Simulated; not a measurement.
Computed with an electronic-structure code on PBE0-D4/def2-TZVP structures; ΔE is electronic, products minus reactants. CBS: MP2 limit from def2 TZ/QZ plus the TZ coupled-cluster correction, frozen cores. DFT in def2-TZVPP. HSE06 is defined as in plane-wave codes. One conformer a species, not always the lowest.

Reaction (substitution at a C–C bond): `Cc1ccc(C)nc1` + `CCCCS` → `CCCCSC` + `Cc1cccnc1`

`Cc1ccc(C)nc1`:

Z-matrix (Å, degrees):
```
C
C 1 1.496
H 1 1.093 2 111.3
H 1 1.093 2 111.3 3 -119.6
H 1 1.091 2 111.1 3 120.2
C 2 1.391 1 121.5 3 -120.9
C 2 1.389 1 122.3 3 59.1
N 6 1.326 2 124.8 1 -180.0
H 6 1.089 2 119.3 1 0.1
C 7 1.382 2 119.7 1 180.0
H 7 1.086 2 120.1 1 -0.1
C 8 1.332 6 118.5 2 -0.0
H 10 1.084 7 120.6 2 180.0
C 12 1.496 8 116.8 6 180.0
H 14 1.091 12 111.8 8 179.9
H 14 1.092 12 110.2 8 -59.1
H 14 1.092 12 110.2 8 58.8
```

`CCCCS`:

Cartesian coordinates in Å:
```
C 0.725 -1.966 -0.605
C 0.858 -0.580 0.002
C -0.413 0.244 -0.132
C -0.280 1.623 0.482
S -1.742 2.674 0.287
H -0.076 -2.532 -0.122
H 1.648 -2.540 -0.501
H 0.488 -1.907 -1.671
H 1.125 -0.666 1.062
H 1.687 -0.046 -0.477
H -1.244 -0.287 0.347
H -0.686 0.346 -1.188
H 0.522 2.184 -0.006
H -0.022 1.559 1.542
H -2.590 1.895 0.979
```

`CCCCSC`:

```xyz
18

C    -2.301    0.375    1.159
C    -1.449    0.132   -0.073
C    -0.085    0.793    0.017
C     0.805    0.547   -1.191
S     1.293   -1.170   -1.468
C     2.413   -1.416   -0.085
H    -1.818   -0.023    2.056
H    -2.469    1.443    1.323
H    -3.279   -0.104    1.071
H    -1.314   -0.943   -0.230
H    -1.969    0.506   -0.963
H    -0.211    1.877    0.129
H     0.427    0.458    0.927
H     0.284    0.835   -2.109
H     1.713    1.154   -1.136
H     2.839   -2.413   -0.197
H     1.897   -1.367    0.875
H     3.225   -0.685   -0.105
```

`Cc1cccnc1`:

Z-matrix (Å, degrees):
```
C
C 1 1.496
H 1 1.091 2 111.1
H 1 1.093 2 111.2 3 -120.2
H 1 1.093 2 111.2 3 120.2
C 2 1.390 1 122.0 3 180.0
C 2 1.391 1 121.3 3 0.0
C 6 1.383 2 119.5 1 180.0
H 6 1.086 2 120.1 1 0.0
N 7 1.328 2 124.6 1 -180.0
H 7 1.088 2 119.4 1 -0.0
C 8 1.387 6 118.5 2 0.0
H 8 1.084 6 121.1 2 -180.0
H 12 1.087 8 120.5 6 -180.0
```

```csv
level,ΔE (kcal/mol)
HSE06-D4,5.2
r2SCAN,5.4
LC-ωPBE,5.9
MP2/def2-TZVPP,5.6
```

**Question.** What does CCSD(T)/CBS give? (Estimate.)

**Answer.** The calculation gave: +5.2 kcal/mol. The listed levels differ from it by 0.0, 0.2, 0.7, 0.4 kcal/mol.

Largest T1 diagnostic among the species: 0.011.

In def2-TZVPP, CCSD(T) changes the Hartree–Fock value by −0.7 kcal/mol (the triples alone add −0.2 kcal/mol) and MP2 changes it by −0.9 kcal/mol. At CCSD(T), def2-SVP lies +2.8 kcal/mol from the extrapolated value and def2-TZVPP +0.5 kcal/mol. Leaving LDA and LC-ωPBE aside and taking each functional with its dispersion term where it has one, the values, not all of them listed here, spread over 1.3 kcal/mol, from revPBE-D4 to B97M-V. LDA lies +1.0 kcal/mol from PBE without D4.

CCSD(T)/CBS has its own doubt, a few kJ/mol and more with outer-core shells, so smaller differences from it don't rank the levels.

Wall-clock times of runs on species here (14 to 18 atoms): LC-wPBE/def2-TZVPP single point (3 runs), 2.6 to 15 s each on one NVIDIA H100 GPU, with 2 threads; PBE-D4/def2-TZVPP single point (4 runs), 3.2 to 17 s each on 2 to 4 threads, plus one NVIDIA H100 GPU for 3 of the runs; PBE0-D4/def2-TZVPP single point (4 runs), 2.2 to 16 s each on 2 to 4 threads, plus one NVIDIA H100 GPU for 3 of the runs; B97M-V/def2-TZVPP single point (4 runs), 3 to 17 s each on 2 to 4 threads, plus one NVIDIA H100 GPU for 3 of the runs; CCSD(T)/def2-TZVPP single point (4 runs), 10 s to 18 min each on 2 to 4 threads, plus one NVIDIA H100 GPU for 3 of the runs; PBE0-D4/def2-TZVP vibrational analysis (2 runs), 2.9 to 4.7 min each on 2 to 4 threads, plus one NVIDIA H100 GPU for one of the runs. They ran on AMD EPYC 7R13 or Arm Neoverse V1. The hosts and some GPUs were shared, so the times are rough. The program was a development build.
